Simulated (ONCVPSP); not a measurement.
**Building the ONCV potential for Cu (Z = 29) (BLYP, scalar-relativistic).**

ONCVPSP 4.0.1 was run on this input:

```
# ATOM AND REFERENCE CONFIGURATION
# atsym  z   nc   nv     iexc    psfile
  Cu 29.00    3    4  -106131      upf
#
#   n    l    f
    1    0    2.00
    2    0    2.00
    2    1    6.00
    3    0    2.00
    3    1    6.00
    3    2   10.00
    4    0    1.00
#
# PSEUDOPOTENTIAL AND OPTIMIZATION
# lmax
    2
#
#   l,   rc,      ep,       ncon, nbas, qcut
    0    1.45    0.00    5    9    9.20
    1    0.75    0.00    3    8   13.10
    2    1.00    0.00    4    8   16.50
#
# LOCAL POTENTIAL
# lloc, lpopt,  rc(5),   dvloc0
    4    2    0.60    3.00
#
# VANDERBILT-KLEINMAN-BYLANDER PROJECTORs
# l, nproj, debl
    0    2    1.70
    1    2    0.70
    2    2    0.80
#
# MODEL CORE CHARGE
# icmod, fcfact, rcfact
    1    0.20    0.00
#
# LOG DERIVATIVE ANALYSIS
# epsh1, epsh2, depsh
   -6.00    5.00    0.04
#
# OUTPUT GRID
# rlmax, drl
    6.00    0.01
#
# TEST CONFIGURATIONS
# ncnf
    4
# nvcnf
#   n    l    f
    4
    3    0    2.00
    3    1    6.00
    3    2   10.00
    4    0    0.00
#
    4
    3    0    2.00
    3    1    6.00
    3    2    9.00
    4    0    0.00
#
    4
    3    0    2.00
    3    1    6.00
    3    2    8.00
    4    0    0.00
#
    4
    3    0    2.00
    3    1    6.00
    3    2   10.00
    4    0    0.50
#
```

Command:

```bash
oncvpsp.x < Cu.dat > Cu.out
```

The program printed (shortened: citation, most of the input echo, consistency checks and plot data are left out):

```
ONCVPSP  (Optimized Norm-Conservinng Vanderbilt PSeudopotential)
scalar-relativistic version 4.0.1

#   n    l    f        energy (Ha)
    1    0    2.00    -3.2537190E+02
    2    0    2.00    -3.9053501E+01
    2    1    6.00    -3.3715244E+01
    3    0    2.00    -4.2076803E+00
    3    1    6.00    -2.6467283E+00
    3    2   10.00    -1.8404156E-01
    4    0    1.00    -1.7091160E-01

Reference configufation results
  iterations    49
  all-electron total energy (Ha)   -1.65520916D+03

Begin loop to  construct optimized pseudo wave functions
and semi-local pseudopoentials for all angular momenta

Calculating optimized projector #   1

 for l=   0

    Fraction of norm inside rc  0.985520
    Optimizing pswf for qcut=   9.19 a_B^-1,  ecut=  42.27 Ha
    Residual kinetic energy error=  2.27D-06 Ha

    Energy error per electron        Cutoff
         Ha          eV             Ha
         0.01000     0.27211       12.53
         0.00100     0.02721       19.69
         0.00010     0.00272       32.31
         0.00001     0.00027       38.17

Calculating optimized projector #   2

 for l=   0

    Fraction of norm inside rc  0.066875
    Optimizing pswf for qcut=   9.19 a_B^-1,  ecut=  42.27 Ha
    Residual kinetic energy error=  2.32D-06 Ha

    Energy error per electron        Cutoff
         Ha          eV             Ha
         0.01000     0.27211        8.65
         0.00100     0.02721       13.47
         0.00010     0.00272       30.57
         0.00001     0.00027       37.88

WARNING wellstate: negative energy specified for n= 4 l=  1
WARNING scattering state with energy  0.25000000
WARNING will be used for the first projector

   Wellstate for l =  1  n =  4
     eigenvalue =   0.2500
     asymptotic potential =   0.7500
     half-point radius =  3.6118

Calculating optimized projector #   1

 for l=   1

    Fraction of norm inside rc  0.561649
    Optimizing pswf for qcut=  13.08 a_B^-1,  ecut=  85.54 Ha
    Residual kinetic energy error=  9.34D-05 Ha

    Energy error per electron        Cutoff
         Ha          eV             Ha
         0.01000     0.27211       33.57
         0.00100     0.02721       58.09
         0.00010     0.00272       84.63
         0.00001     0.00027      398.84

Calculating optimized projector #   2

 for l=   1

    Fraction of norm inside rc  0.030137
    Optimizing pswf for qcut=  13.08 a_B^-1,  ecut=  85.54 Ha
    Residual kinetic energy error=  9.11D-06 Ha

    Energy error per electron        Cutoff
         Ha          eV             Ha
         0.01000     0.27211       24.69
         0.00100     0.02721       34.35
         0.00010     0.00272       58.48
         0.00001     0.00027       84.61

   Wellstate for l =  2  n =  4
     eigenvalue =   0.6160
     asymptotic potential =   1.1160
     half-point radius =  4.2741

Calculating optimized projector #   1

 for l=   2

    Fraction of norm inside rc  0.596162
    Optimizing pswf for qcut=  16.50 a_B^-1,  ecut= 136.08 Ha
    Residual kinetic energy error=  1.62D-05 Ha

    Energy error per electron        Cutoff
         Ha          eV             Ha
         0.01000     0.27211       84.19
         0.00100     0.02721      101.03
         0.00010     0.00272      115.25
         0.00001     0.00027      325.48

Calculating optimized projector #   2

 for l=   2

    Fraction of norm inside rc  0.070230
    Optimizing pswf for qcut=  16.50 a_B^-1,  ecut= 136.08 Ha
    Residual kinetic energy error=  1.45D-07 Ha

    Energy error per electron        Cutoff
         Ha          eV             Ha
         0.01000     0.27211       69.02
         0.00100     0.02721       89.64
         0.00010     0.00272      105.99
         0.00001     0.00027      118.73

Construct Vanderbilt / Kleinmman-Bylander projectors

B matrix Hermiticity error, ll=   0
   1   2    4.1844E-04

  Orthonormal projector coefficients  1.2369E+01  2.9296E+00

B matrix Hermiticity error, ll=   1
   1   2    3.5447E-04

  Orthonormal projector coefficients  6.4161E+00  1.8758E+00

B matrix Hermiticity error, ll=   2
   1   2    8.5650E-05

  Orthonormal projector coefficients -1.6013E+01 -3.0753E+00

Model core correction analysis
  based on d2Exc/dn_idn_j

d2excae - all-electron derivatives

   -4.253347D-02   -3.931191D-02   -2.688276D-02   -1.456851D-03
   -3.931340D-02   -3.753743D-02   -2.621927D-02   -1.488536D-03
   -2.689446D-02   -2.623298D-02   -2.157804D-02   -1.498095D-03
   -1.472806D-03   -1.511544D-03   -1.532408D-03   -3.579792D-04

d2excps - pseudofunction derivatives with no core correction

   -5.238058D-02   -3.978982D-02   -2.925309D-02   -2.097809D-03
   -3.979207D-02   -3.838184D-02   -2.915455D-02   -1.504956D-03
   -2.926527D-02   -2.916823D-02   -2.334786D-02   -1.559320D-03
   -2.113785D-03   -1.527932D-03   -1.593592D-03   -3.922618D-04

rms 2nd derivative error    2.856681E-03

Polynomial model core charge

d2excps - pseudofunction derivatives with core correction

   -3.799264D-02   -3.628162D-02   -2.750059D-02   -1.354654D-03
   -3.628293D-02   -3.704323D-02   -2.832479D-02   -1.326068D-03
   -2.751211D-02   -2.833847D-02   -2.276014D-02   -1.470406D-03
   -1.370577D-03   -1.349040D-03   -1.504676D-03   -3.538367D-04

rms 2nd derivative error    1.773623E-03

Pseudoatom total energy -197.132858

Diagnostic tests using Vanderbilt-Kleinman-Bylander pseudopotentials
  1 or more projectors used as specified by nproj input data

   l    rcore       rmatch      e in        delta e   norm test  slope test

   0   1.4532604   1.4973846  -4.2076803   0.0000061   1.0002519   1.0002185
   0   1.4532604   1.4973846  -0.1709116   0.0000021   1.0000240   1.0000175

   1   0.7526024   0.7754530  -2.6467283   0.0000302   1.0002275   1.0003907
   1   0.7526024   0.7754530   0.2500000   0.0002159   1.0005239   1.0005239

   2   1.0029254   1.0333764  -0.1840416  -0.0000050   1.0001421   1.0001389
   2   1.0029254   1.0333764   0.6159584  -0.0000120   1.0002917   1.0002917

 Testing for bound ghosts
   n   l    E NL Schr. Eq   E Basis Diag.   E Cutoff

   1   0       -4.207674       -4.207656    166.45
   2   0       -0.170910       -0.087303    166.45

   2   1       -2.646698       -2.637655    532.94

   3   2       -0.184047       -0.158950    342.15

 Testing for highly-localized positive-energy ghosts
       l    <radius>/rc     E Basis Diag.   E Cutoff

Test configuration 0

   n   l     f        eae           eps        diff
   1   0  2.0000 -325.37190320
   2   0  2.0000  -39.05350137
   2   1  6.0000  -33.71524407
   3   0  2.0000   -4.20768032   -4.20767422    6.10D-06
   3   1  6.0000   -2.64672832   -2.64669816    3.02D-05
   3   2 10.0000   -0.18404156   -0.18404653   -4.97D-06
   4   0  1.0000   -0.17091160   -0.17090952    2.08D-06

    Total energies and differences
      AE_ref= -1.65520916D+03  AE_tst= -1.65520916D+03  dif=  0.00D+00
      PS_ref= -1.97132858D+02  PS_tst= -1.97132858D+02  dif= -5.29D-12
      PSP excitation error=  5.29D-12

Test configuration 1

   n   l     f        eae           eps        diff
   1   0  2.0000 -325.69308777
   2   0  2.0000  -39.36526773
   2   1  6.0000  -34.02782829
   3   0  2.0000   -4.52800291   -4.52749915    5.04D-04
   3   1  6.0000   -2.96808945   -2.96772086    3.69D-04
   3   2 10.0000   -0.50424487   -0.50425535   -1.05D-05

    Total energies and differences
      AE_ref= -1.65520916D+03  AE_tst= -1.65490495D+03  dif=  3.04D-01
      PS_ref= -1.97132858D+02  PS_tst= -1.96828699D+02  dif=  3.04D-01
      PSP excitation error=  5.56D-05

Test configuration 2

   n   l     f        eae           eps        diff
   1   0  2.0000 -326.31763129
   2   0  2.0000  -40.00202348
   2   1  6.0000  -34.66317353
   3   0  2.0000   -5.14956587   -5.15011942   -5.54D-04
   3   1  6.0000   -3.58469501   -3.58481520   -1.20D-04
   3   2  9.0000   -1.08987492   -1.08991603   -4.11D-05

    Total energies and differences
      AE_ref= -1.65520916D+03  AE_tst= -1.65411925D+03  dif=  1.09D+00
      PS_ref= -1.97132858D+02  PS_tst= -1.96042905D+02  dif=  1.09D+00
      PSP excitation error= -3.97D-05

Test configuration 3

psatom: WARNING lschvkbb convergence error n,l,iter=   3   2   3
ea(ii),et,emin,emax -1.840465E-01 -2.024512E-01 -2.024512E-01 -2.024512E-01
run_config: WARNING for fully non-local PS atom, stg. 1
 WARNING no output for configuration 4

Test configuration 4

sratom: WARNING failed to converge
run_config: WARNING  for AE atom,
 WARNING no output for configuration 5
run_config: WARNING self-consistency failed to converge
```

The run took about 4.3 s on one core of a shared server CPU.
